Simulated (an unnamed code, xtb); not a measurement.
# Ranking isomers of C3H9BN2O

5 gas-phase structures of C3H9BN2O, from a drawn sample of its isomers (lower ones may exist). Each was relaxed with GFN2-xTB; where two conformers were screened, the lower at r2SCAN-D4/def2-SVP is listed:

A. `CN(C)BNC=O`, a singlet
B. `CNB(C)NC=O`, a singlet
C. `CNBNC(C)=O`, a singlet
D. `CCN(BN)C=O`, a singlet
E. `CC(=O)N(C)BN`, a singlet

**Question.** Which do you expect lowest at r2SCAN-D4/def2-SVP, and how would the others follow?

**Answer.** Calculated order at r2SCAN-D4/def2-SVP: B (0.000), C (0.168), E (0.256), D (0.340), A (0.910) eV.

Energies above the lowest of each column, in eV; the last columns are at PBE-D3(BJ)/def2-SVP geometries and were run for some of them only (a dash: not run or not comparable):

```csv
structure,GFN2-xTB,HF/STO-3G,r2SCAN-D4/def2-SVP,PBE-D3(BJ)/def2-SVP,CCSD(T)/def2-SVP + ΔMP2/def2-TZVPP
B,0.455,0.000,0.000,0.000,0.000
C,0.000,0.042,0.168,0.164,0.155
E,0.060,0.219,0.256,0.266,0.202
D,0.207,0.318,0.340,0.354,0.236
A,0.421,0.559,0.910,–,–
```

CCSD(T)/def2-SVP + ΔMP2/def2-TZVPP puts B lowest of those it was run on; GFN2-xTB picks C. Flexible structures stand in one conformer each, not always the lowest. Frequencies (GFN2-xTB) were run for B, C, D, E alone. ΔMP2 is the change of the MP2 energy from the smaller to the larger basis.

Over these structures GFN2-xTB departs from r2SCAN-D4/def2-SVP by 0.224 eV on average once a common shift is removed. The r2SCAN-D4/def2-SVP energy: about 1.9 s on a shared host (unnamed code).

Hardware used for the timed runs behind this: 4 threads of Arm Neoverse V1. The machines were shared with other jobs. The unnamed code was a development build.
